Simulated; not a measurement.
System: SiHCl₂, charge 0, doublet. SiHCl2 (SMILES Cl[SiH]Cl, doublet).
B3LYP-D3(BJ)/def2-TZVP minimum from the program:
```
Si
H 1 1.4859
Cl 1 2.0620 2 107.71
Cl 1 2.0620 2 107.71 3 118.80
```
Charge 0, spin multiplicity 2.

Atomisation energy term by term, kcal/mol (programs: the program). UHF or UKS for unpaired electrons; spin-orbit terms are left out. Correlated methods leave the cores frozen. Rows without X2C or -DK are non-relativistic. CBS(X,Y): correlation extrapolated as X^-3, Hartree-Fock from the larger set (Q,5: extrapolated as (X+1)exp(-9√X)). A bracket is a step between two methods taken in the basis named. '+ core + X2C': CCSD(T) terms for core correlation (cc-pwCVTZ, 1s frozen past Ne) and scalar relativity (cc-pVTZ-DK). For partners of very few electrons the exact lower level stands in for a higher one.

| term | basis | kcal/mol |
|---|---|---|
| Hartree-Fock | CBS(cc-pV(Q+d)Z,cc-pV(5+d)Z) | 196.12 |
| CCSD correlation | CBS(cc-pV(Q+d)Z,cc-pV(5+d)Z) | 58.85 |
| (T) | CBS(cc-pV(Q+d)Z,cc-pV(5+d)Z) | 6.22 |
| CCSDT(Q) - CCSD(T) | cc-pV(D+d)Z | 0.36 |
| core correlation | cc-pwCVTZ | -0.01 |
| scalar relativity | X2C, cc-pVTZ-DK | -0.96 |
| minus zero-point energy | B3LYP-D3(BJ)/def2-TZVP, harmonic | -6.87 |
| sum: D0 |  | 253.7 |
